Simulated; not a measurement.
Values are calculated unless marked as measured or tabulated.
Polarisability of the iron ion Fe7+, [Ar] 3d1, at imaginary frequency. Code: a radial shooting solver on a logarithmic mesh with Libxc functionals. Model: scalar-relativistic Kohn-Sham, LDA (Slater exchange, Perdew-Wang correlation), spin-polarised, spherical densities, finite nucleus; open shells are filled with parallel spins first; Fermi nuclear charge, rms radius 3.7377 fm. Response by self-consistent Sternheimer equations with the Hartree and adiabatic LDA kernel, the relativistic mass of each level held fixed and spin-orbit coupling left out.

w (hartree)  alpha1(iw) (bohr^3)
0.00266                   0.5631
0.0143                    0.5631
0.0360                    0.5630
0.0697                    0.5628
0.118                     0.5622
0.186                     0.5608
0.280                     0.5578
0.413                     0.5517
0.605                     0.5392
0.892                     0.5141
1.35                      0.4643
2.12                      0.3740
3.59                      0.2422
6.94                      0.1097
17.5                     0.02827

Static values: alpha1 = 0.5631 bohr^3 (0.08345 angstrom^3; uncoupled 0.8532). C6 = 0.7500, triple-dipole C9 = 0.3045 atomic units. One-pole (London) frequency 4 C6 / (3 alpha1^2) = 3.154 hartree, against 5.068 for minus the highest occupied eigenvalue.

Cost: the calculation behind this took 0.65 s on one thread (processor not recorded).
